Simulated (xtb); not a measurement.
Input for xtb:
```
$ xtb mol.xyz --gfn 2 --chrg 1 --opt vtight --json

# file mol.xyz
2

C      0.01588804    -0.03285100    -0.60437117
F     -0.05561050     0.00998109     0.53777991
```

Task: Predict the total energy at the end of the optimisation from GFN2-xTB run with xtb 6.7.1.

Result: -6.0534 Eh

Task: Estimate the HOMO-LUMO gap that GFN2-xTB returns for this input.

Result: 3.52 eV
